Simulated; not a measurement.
CHCl₃W⁻, that is W(CH)Cl3 with one electron more. Charge -1, multiplicity 2. Geometry PBE-D4/def2-SVP, that of the neutral singlet; atoms count from 1.

```xyz
6

W     0.389    0.305   -0.031
C    -0.988   -0.774    0.078
H    -1.853   -1.451    0.147
Cl    0.528    1.224    2.053
Cl   -0.198    1.774   -1.676
Cl    2.122   -1.078   -0.572
```

In the def2 sets W takes a core potential; there is no spin–orbit coupling. The highest occupied level of the charge -1 doublet lies above zero (up to 0.06 eV). By energy differences its removal costs 1.55 eV (vertical, to the charge 0 singlet, at PBE0-D4/def2-TZVPD); a positive level beside a positive removal energy at the same level points to self-interaction error.

**Question.** Estimate the Mulliken populations from the PBE0/def2-TZVPD orbitals of the program.

**Answer.** 
```tsv
atom	charge (e)	spin (α − β)	d electrons
W1	1.05	0.98	4.16
C2	-0.41	-0.15	–
H3	0.12	0.01	–
Cl4	-0.59	0.05	–
Cl5	-0.58	0.06	–
Cl6	-0.59	0.05	–
```
Mulliken values and Mayer orders depend strongly on the basis. With diffuse functions, as here, like atoms can get unlike values, and bond orders can come out too low or too high.

**Question.** Where does the spin sit?

**Answer.** Summed by element: W 0.98, C -0.15, H 0.01, Cl 0.16, of 1 unpaired in all. Largest on single atoms: W1 0.98, C2 -0.15, Cl5 0.06.

**Question.** And the Mayer bond orders between bonded heavy atoms (over 0.3)?

**Answer.** W1–C2 2.60 (1.75 Å); W1–Cl4 0.74 (2.28 Å); W1–Cl5 0.76 (2.28 Å); W1–Cl6 0.74 (2.28 Å).
